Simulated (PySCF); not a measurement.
Finite-field polarisability of Sn⁺ (tin, charge +1)

[Kr] 4d10 5s2 5p1, 2P determinant. Computed with PySCF 2.14 in def2-TZVPPD with the def2 core potential (28 electrons) (7s5p4d2f, 56 functions), with scalar relativity through the core potential. Frozen: 4s2 4p6 4d10. Energy changes in a uniform field (μhartree):

```tsv
axis	F (au)	HF	MP2	CCSD	CCSD(T)
x	0.0027	-100.532	-98.424	-97.392	-97.344
x	0.0054	-402.174	-393.745	-389.613	-389.421
y	0.0025	-98.772	-97.354	-96.721	-96.704
y	0.005	-395.390	-389.715	-387.173	-387.108
```

By symmetry the remaining axis equals x.

**Question.** Derive α along x at CCSD(T) from the two fields.

**Answer.** With ΔE = −αF²/2 − γF⁴/24, α = −(16 ΔE(F) − ΔE(2F))/(6F²) = 26.70 bohr³.

**Question.** And the mean polarisability at each level?

**Answer.** The components xx, yy, zz at CCSD(T) are 26.70, 30.94, 26.70, the third axis being equal by symmetry to one of the two computed. Means: HF 28.92, MP2 28.38, CCSD 28.13, CCSD(T) 28.12 bohr³.
